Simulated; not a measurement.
The radon ion Rn+, configuration [Xe] 4f14 5d8 6s2 6p5 5f2 (not the ground configuration).

All-electron calculation, non-relativistic Kohn-Sham, TPSS, spin-polarised, spherical densities, point nucleus; open shells are filled with parallel spins first (spin-orbit coupling, left out, can overturn this in heavy ions); meta-GGA in the generalised Kohn-Sham scheme; relativity is left out, which matters for an element this heavy. Program: a radial shooting solver on a logarithmic mesh with Libxc functionals.

Energy parts (Ry):
| part | energy |
|---|---|
| total | -43730.0562 |
| kinetic | 43720.5786 |
| electron-nucleus | -103797.8506 |
| Hartree | 17126.7603 |
| exchange-correlation | -779.5445 |

Orbitals (lengths in bohr, moments of r in powers of bohr; r(max) is where P^2 peaks):
orbital  occ.  eigenvalue (Ry)   <1/r>   r(max)      <r>
1s up       1        -6419.057   85.46  0.01168  0.01759
1s down     1        -6419.056   85.46  0.01168  0.01759
2s up       1        -1095.993   20.20  0.06329  0.07382
2s down     1        -1095.967   20.20  0.06329  0.07382
2p up       3        -1057.278   20.24  0.04904  0.06232
2p down     3        -1057.258   20.24  0.04904  0.06231
3s up       1        -268.8154   7.900   0.1718   0.1848
3s down     1        -268.7999   7.901   0.1718   0.1848
3p up       3        -250.2324   7.857   0.1613   0.1757
3p down     3        -250.2161   7.857   0.1613   0.1757
3d up       5        -215.6685   7.798   0.1262   0.1527
3d down     5        -215.6451   7.798   0.1262   0.1527
4s up       1        -64.45322   3.521   0.3785   0.3998
4s down     1        -64.43691   3.520   0.3785   0.3998
4p up       3        -56.10748   3.438   0.3761   0.4011
4p down     3        -56.08799   3.437   0.3762   0.4011
4d up       5        -40.67770   3.273   0.3655   0.4015
4d down     5        -40.65047   3.273   0.3656   0.4015
4f up       7        -19.58994   2.998   0.3169   0.3990
4f down     7        -19.55398   2.999   0.3170   0.3986
5s up       1        -13.43619   1.569   0.8021   0.8542
5s down     1        -13.26213   1.573   0.8006   0.8528
5p up       3        -10.42096   1.476   0.8339   0.9002
5p down     3        -10.23732   1.480   0.8320   0.8988
5d up       5         -5.29767   1.263   0.9186    1.036
5d down     3         -5.10110   1.265   0.9169    1.036
5f up       2         -0.24789  0.6155    1.391    2.361
6s up       1         -2.20598  0.6481    1.787    1.973
6s down     1         -2.06365  0.6416    1.794    1.992
6p up       3         -1.43658  0.5643    1.987    2.250
6p down     2         -1.30923  0.5547    2.002    2.288
6d up       0         -0.42847  0.3620    2.803    3.524
6d down     0         -0.35515  0.3403    2.922    3.728
7s up       0         -0.41839  0.2409    4.564    5.167
7p up       0         -0.28794  0.1899    5.695    6.450

The highest occupied level is 5f up at -3.373 eV. The configuration is held as typed, so some empty levels lie below it. The spin density at the nucleus is -1.146 e/bohr^3 (1s -0.034, 2s -0.521, 3s -0.471, 4s 0.889, 5s -2.310, 6s 1.300). The electron density at the nucleus is 4.581e+05 e/bohr^3. Virial ratio -V/T = 2.00022. Spin moment in Bohr magnetons: 5. The density falls to 0.001 e/bohr^3 at r = 4.42 bohr. Summed over all electrons, <r^2> = 76.43 bohr^2, which gives a Langevin (diamagnetic) susceptibility term of -60.5 x 10^-6 cm^3/mol.

Run time: the calculation behind this took 0.22 s of wall time on one thread (processor not recorded).
